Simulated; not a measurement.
Successive ionisation energies (eV) of one element, from differences of total energies of ions in their ground configurations, starting at charge 44: 2245.9, 2324.9, 2404.9, 2485.8, 2567.5, 2669.5, 2754.2, 2839.7, 2926.2, 3013.6, 3101.8, 3190.8, 3668.3, 3750.8, 3833.7, 3916.9, 4000.3, 4104.0, 4189.7, 4275.8, 4362.2, 4448.8. Method: scalar-relativistic Kohn-Sham, LDA (Slater exchange, VWN5 correlation), spin-polarised, spherical densities, finite nucleus; open shells are filled with parallel spins first (spin-orbit coupling, left out, can overturn this in heavy ions); Fermi nuclear charge, rms radius 5.9 fm (estimated from 0.836 A^(1/3) + 0.57 fm); computed with a radial shooting solver on a logarithmic mesh with Libxc functionals. Which element is it?

Answer. Nobelium (Z = 102). The first species listed is No44+ in [Kr] 4d10 4f12, the last No65+ in [Kr] 4d1.

Cost: 23 timed runs behind this needed 0.16 to 0.25 s of wall time each (median 0.19 s), on one thread (processor not recorded).
